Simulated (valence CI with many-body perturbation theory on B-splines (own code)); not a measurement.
E1 transitions of Cn LXXIX

Computed by relativistic CI+MBPT: six valence electrons over a frozen Dirac-Fock core [Ar] 3d10, radial functions for each j: 9 s, 9 p, 8 d, 6 f, 3 g, 1 h, with the one-electron correlation potential Σ1, the two-electron term Σ2, the three-electron term Σ3, Breit, model QED; selected CI, second order for the rest, scaled by the run's own slope (own B-spline code, finite nucleus).

The last digits are not significant, and no measured levels were compared; by estimate large intervals hold to a few tenths of a per cent, small ones and those within an open d or f shell to about a per cent. Among the levels kept, up to 700 cm⁻¹ of a level comes from second order outside the variational space, and about a tenth of that is noise between levels of different J, which matters for small intervals. The start configuration was taken from a lighter ion of the sequence.

Lines 51 to 100 of 173 in falling wavelength, among levels below 9821.8 × 10³ cm⁻¹, chosen from the strongest by gf and those to the six lowest levels. Wavelengths and rates use the calculated energies. Electric multipoles are in the length gauge with retardation, E1 and E2 with the static RPA response of the core. Weak lines are less certain than strong ones. Lines between different terms over intervals too small for the method are left out, as are lines whose strength nearly cancels. The highest levels of a list are the least certain.

Levels are named by their leading jj configuration (3d3/2^4 stands for four electrons in 3d with j = 3/2), which in mixed levels can hold well under half, so a name can repeat and another be missing.

| λ vac (Å) | Upper | Lower | A (s⁻¹) | S (a.u.) |
| --- | --- | --- | --- | --- |
| 39.95 | (4s^2 4p1/2^2 4d3/2 4d5/2) J=3 | (4s^2 4p1/2^2 4p3/2 4d5/2) J=4 | 3.20e+10 | 7.06e-03 |
| 39.86 | (4s^2 4p1/2^2 4d3/2 4f5/2) J=3 | (4s^2 4p1/2^2 4p3/2 4f5/2) J=3 | 3.29e+10 | 7.21e-03 |
| 39.85 | (4s^2 4p1/2^2 4p3/2 4f5/2) J=3 | (4s^2 4p1/2^2 4p3/2 4d5/2) J=3 | 2.52e+10 | 5.52e-03 |
| 39.79 | (4s^2 4p1/2^2 4d3/2 4f7/2) J=2 | (4s^2 4p1/2^2 4p3/2 4f7/2) J=3 | 5.04e+10 | 7.83e-03 |
| 39.73 | (4s^2 4p1/2^2 4p3/2 4f5/2) J=1 | (4s^2 4p1/2^2 4p3/2 4d5/2) J=1 | 1.48e+10 | 1.38e-03 |
| 39.73 | (4s^2 4p1/2^2 4d3/2 4f5/2) J=2 | (4s^2 4p1/2^2 4d3/2 4d5/2) J=1 | 5.73e+09 | 8.87e-04 |
| 39.61 | (4s^2 4p1/2^2 4d3/2 4d5/2) J=4 | (4s^2 4p1/2^2 4p3/2 4d5/2) J=4 | 8.60e+10 | 2.37e-02 |
| 39.54 | (4s^2 4p1/2^2 4d3/2 4f5/2) J=1 | (4s^2 4p1/2^2 4p3/2 4f5/2) J=1 | 2.99e+10 | 2.74e-03 |
| 39.43 | (4s^2 4p1/2^2 4d3/2 4d5/2) J=1 | (4s^2 4p1/2^2 4p3/2 4d5/2) J=2 | 6.17e+10 | 5.60e-03 |
| 39.40 | (4s^2 4p1/2^2 4d3/2^2) J=0 | (4s^2 4p1/2^2 4p3/2 4d3/2) J=1 | 1.87e+11 | 5.66e-03 |
| 39.23 | (4s^2 4p1/2^2 4d3/2 4f5/2) J=4 | (4s^2 4p1/2^2 4d3/2 4d5/2) J=4 | 7.26e+10 | 1.95e-02 |
| 39.21 | (4s^2 4p1/2^2 4p3/2 4f5/2) J=2 | (4s^2 4p1/2^2 4p3/2 4d5/2) J=3 | 2.01e+10 | 2.99e-03 |
| 39.15 | (4s^2 4p1/2^2 4d3/2 4f5/2) J=1 | (4s^2 4p1/2^2 4p3/2 4f5/2) J=2 | 7.39e+10 | 6.57e-03 |
| 39.03 | (4s^2 4p1/2^2 4d3/2 4f5/2) J=2 | (4s^2 4p1/2^2 4d3/2 4d5/2) J=2 | 1.49e+10 | 2.19e-03 |
| 38.90 | (4s^2 4p1/2^2 4d3/2 4f5/2) J=4 | (4s^2 4p1/2^2 4d3/2 4d5/2) J=3 | 8.67e+09 | 2.27e-03 |
| 38.11 | (4s^2 4p1/2^2 4d3/2 4f5/2) J=2 | (4s^2 4p1/2^2 4d3/2 4d5/2) J=3 | 2.44e+10 | 3.34e-03 |
| 37.82 | (4s^2 4p1/2^2 4p3/2 4f5/2) J=4 | (4s^2 4p1/2^2 4p3/2 4d5/2) J=3 | 2.92e+08 | 7.02e-05 |
| 37.75 | (4s^2 4p1/2^2 4p3/2 4f5/2) J=3 | (4s^2 4p1/2^2 4p3/2 4d5/2) J=2 | 3.15e+08 | 5.86e-05 |
| 37.50 | (4s^2 4p1/2^2 4d3/2 4f5/2) J=3 | (4s^2 4p1/2^2 4d3/2 4d5/2) J=2 | 1.19e+09 | 2.16e-04 |
| 37.17 | (4s^2 4p1/2^2 4p3/2 4f5/2) J=2 | (4s^2 4p1/2^2 4p3/2 4d5/2) J=2 | 1.36e+10 | 1.73e-03 |
| 36.93 | (4s^2 4p1/2^2 4d3/2 4f5/2) J=3 | (4s^2 4p1/2^2 4d3/2 4d5/2) J=4 | 1.30e+09 | 2.26e-04 |
| 36.92 | (4s^2 4p1/2^2 4d3/2 4f5/2) J=1 | (4s^2 4p1/2^2 4d3/2 4d5/2) J=1 | 2.71e+10 | 2.02e-03 |
| 36.83 | (4s^2 4p1/2^2 4p3/2 4f5/2) J=1 | (4s^2 4p1/2^2 4p3/2 4d5/2) J=2 | 9.82e+09 | 7.26e-04 |
| 36.64 | (4s^2 4p1/2^2 4d3/2 4f5/2) J=3 | (4s^2 4p1/2^2 4d3/2 4d5/2) J=3 | 4.77e+09 | 8.11e-04 |
| 36.33 | (4s^2 4p1/2^2 4d3/2 4f7/2) J=4 | (4s^2 4p1/2^2 4p3/2 4f5/2) J=4 | 3.87e+09 | 8.24e-04 |
| 36.32 | (4s^2 4p1/2^2 4d3/2 4f5/2) J=1 | (4s^2 4p1/2^2 4d3/2 4d5/2) J=2 | 6.61e+08 | 4.69e-05 |
| 35.76 | (4s 4p1/2^2 4p3/2^3) J=2 | (4s^2 4p1/2^2 4p3/2 4f5/2) J=2 | 2.90e+08 | 3.27e-05 |
| 35.74 | (4s^2 4p1/2^2 4d3/2 4f7/2) J=3 | (4s^2 4p1/2^2 4p3/2 4f5/2) J=4 | 7.68e+09 | 1.21e-03 |
| 35.40 | (4s^2 4p1/2^2 4d3/2 4f7/2) J=5 | (4s^2 4p1/2^2 4p3/2 4f5/2) J=4 | 3.14e+10 | 7.57e-03 |
| 34.99 | (4s^2 4p1/2^2 4p3/2 4f5/2) J=4 | (4s^2 4p1/2^2 4p3/2 4d5/2) J=4 | 1.56e+09 | 2.98e-04 |
| 34.64 | (4s^2 4p1/2^2 4d3/2 4f7/2) J=4 | (4s^2 4p1/2^2 4p3/2 4f5/2) J=3 | 2.63e+10 | 4.85e-03 |
| 34.58 | (4s^2 4p1/2^2 4d3/2 4f7/2) J=3 | (4s^2 4p1/2^2 4p3/2 4f5/2) J=2 | 1.37e+10 | 1.96e-03 |
| 34.10 | (4s^2 4p1/2^2 4d3/2 4f7/2) J=3 | (4s^2 4p1/2^2 4p3/2 4f5/2) J=3 | 8.67e+09 | 1.19e-03 |
| 33.93 | (4s^2 4p1/2^2 4d3/2 4f7/2) J=2 | (4s^2 4p1/2^2 4p3/2 4f5/2) J=2 | 8.90e+09 | 8.58e-04 |
| 33.65 | (4s 4p1/2^2 4p3/2^3) J=1 | (4s^2 4p1/2^2 4p3/2 4f5/2) J=2 | 3.04e+08 | 1.72e-05 |
| 33.50 | (4s^2 4p1/2^2 4p3/2 4f7/2) J=3 | (4s^2 4p1/2^2 4p3/2 4d5/2) J=3 | 1.24e+11 | 1.61e-02 |
| 33.46 | (4s^2 4p1/2^2 4d3/2 4f7/2) J=2 | (4s^2 4p1/2^2 4p3/2 4f5/2) J=3 | 8.44e+08 | 7.80e-05 |
| 33.39 | (4s 4p1/2^2 4p3/2^3) J=2 | (4s^2 4p1/2^2 4d3/2 4d5/2) J=2 | 1.23e+08 | 1.13e-05 |
| 33.33 | (4s^2 4p1/2^2 4p3/2 4f7/2) J=4 | (4s^2 4p1/2^2 4p3/2 4d5/2) J=3 | 4.04e+11 | 6.65e-02 |
| 32.91 | (4s^2 4p1/2^2 4p3/2 4f7/2) J=2 | (4s^2 4p1/2^2 4p3/2 4d5/2) J=1 | 4.97e+11 | 4.37e-02 |
| 32.40 | (4s^2 4p1/2^2 4d3/2 4f7/2) J=4 | (4s^2 4p1/2^2 4d3/2 4d5/2) J=4 | 7.13e+10 | 1.08e-02 |
| 32.35 | (4s^2 4p1/2^2 4d3/2 4f7/2) J=3 | (4s^2 4p1/2^2 4d3/2 4d5/2) J=2 | 5.18e+11 | 6.06e-02 |
| 32.28 | (4s^2 4p1/2^2 4p3/2 4f7/2) J=2 | (4s^2 4p1/2^2 4p3/2 4d5/2) J=3 | 8.87e+08 | 7.36e-05 |
| 32.24 | (4s^2 4p1/2^2 4d3/2 4f7/2) J=2 | (4s^2 4p1/2^2 4d3/2 4d5/2) J=1 | 6.14e+11 | 5.08e-02 |
| 32.18 | (4s^2 4p1/2^2 4d3/2 4f7/2) J=4 | (4s^2 4p1/2^2 4d3/2 4d5/2) J=3 | 5.95e+11 | 8.80e-02 |
| 32.01 | (4s^2 4p1/2^2 4p3/2 4f7/2) J=3 | (4s^2 4p1/2^2 4p3/2 4d5/2) J=2 | 6.76e+11 | 7.66e-02 |
| 31.93 | (4s^2 4p1/2^2 4d3/2 4f7/2) J=3 | (4s^2 4p1/2^2 4d3/2 4d5/2) J=4 | 5.37e+09 | 6.04e-04 |
| 31.78 | (4s^2 4p1/2^2 4d3/2 4f7/2) J=2 | (4s^2 4p1/2^2 4d3/2 4d5/2) J=2 | 1.80e+11 | 1.42e-02 |
| 31.72 | (4s^2 4p1/2^2 4d3/2 4f7/2) J=3 | (4s^2 4p1/2^2 4d3/2 4d5/2) J=3 | 1.75e+11 | 1.93e-02 |
| 31.66 | (4s^2 4p1/2^2 4d3/2 4f7/2) J=5 | (4s^2 4p1/2^2 4d3/2 4d5/2) J=4 | 5.73e+11 | 9.88e-02 |

Timing: the calculation behind this needed 9.9 min on one thread of Intel Xeon at 2.3 GHz. The host was shared with other jobs.
